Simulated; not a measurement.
All-electron atom: the californium ion Cf0.7+ in [Xe] 4f14 5d10 5f10 6s1.3 6p6 7s2 (fractional occupations, a model configuration).

Calculated with a radial shooting solver on a logarithmic mesh with Libxc functionals: scalar-relativistic Kohn-Sham, PBE, spin-unpolarised, spherical densities, finite nucleus; Fermi nuclear charge, rms radius 5.84 fm (estimated from 0.836 A^(1/3) + 0.57 fm).

Energy parts (eV):
part                       energy
total                  -895565.12
kinetic                1082520.92
electron-nucleus      -2293339.59
Hartree                 329663.11
exchange-correlation    -14409.55

Orbitals (lengths in bohr, moments of r in powers of bohr; r(90%) holds 90 % of the orbital's charge):
orbital,occ.,eigenvalue (eV),<r^2>,r(90%)
1s,2,-135494.8,0.0002180,0.0231
2s,2,-25975.99,0.003227,0.0815
2p,6,-21076.28,0.002991,0.0809
3s,2,-6695.296,0.02069,0.198
3p,6,-5354.662,0.02278,0.210
3d,10,-4300.702,0.01908,0.198
4s,2,-1772.702,0.09418,0.413
4p,6,-1335.795,0.1119,0.453
4d,10,-934.4884,0.1211,0.479
4f,14,-523.4761,0.1158,0.485
5s,2,-409.6237,0.3884,0.830
5p,6,-270.5614,0.4994,0.947
5d,10,-134.8024,0.6783,1.12
5f,10,-12.0734,1.667,1.87
6s,1.3,-64.0382,1.877,1.84
6p,6,-31.5614,3.001,2.36
7s,2,-8.5987,13.89,5.10

The highest occupied level is 7s at -8.599 eV. Summed over all electrons, <r^2> = 79.54 bohr^2, which gives a Langevin (diamagnetic) susceptibility term of -63 x 10^-6 cm^3/mol. The electron density at the nucleus is 1.149e+07 e/bohr^3 (large components only). The density falls to 0.001 e/bohr^3 at r = 4.82 bohr.

The run behind this took 0.25 s of wall time on one thread (processor not recorded).
